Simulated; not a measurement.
The numbers below are computed, except where a source is named.
Cm+, 95 electrons, occupied as [Rn] 5f5 7s2 7p2 (not the ground configuration). Code: a radial shooting solver on a logarithmic mesh with Libxc functionals. Model: Dirac Kohn-Sham, PBE, spin-unpolarised, spherical densities, finite nucleus; open shells fill j = l - 1/2 first; Fermi nuclear charge, rms radius 5.8153 fm.

Normalised radial functions P(r) = r R(r) (large component), r in bohr:

```
   r/bohr * 6p3/2 (the largest magnitude, 0.909, reaches the edge; | marks zero)
0.0009955                             *
 0.001382                             *
 0.001903                             *
 0.002621                             *
 0.003609                             *
  0.00501                             |*
   0.0069                             |*
 0.009502                             | *
  0.01309                             |  *
  0.01802                             |   *
  0.02502                             |    *
  0.03445                             |    *
  0.04744                             |  *
  0.06533                           * |
  0.09069                       *     |
   0.1249                       *     |
    0.172                             |*
   0.2369                             |         *
   0.3262                             |     *
   0.4528                    *        |
   0.6236               *             |
   0.8588                             | *
    1.183                             |                     *
    1.642                             |                          *
    2.261                             |                *
    3.113                             |     *
    4.288                             |*
    5.905                             *
    8.197                             *
    11.29                             *
```

6p3/2: eigenvalue -40.338 eV, 4 radial nodes at r = 0.0591, 0.165, 0.376, 0.839 bohr, <r> = 1.65 bohr, 90 % of the charge inside 2.36 bohr.

Cost: the calculation behind this took 0.21 s of wall time on one thread (processor not recorded).
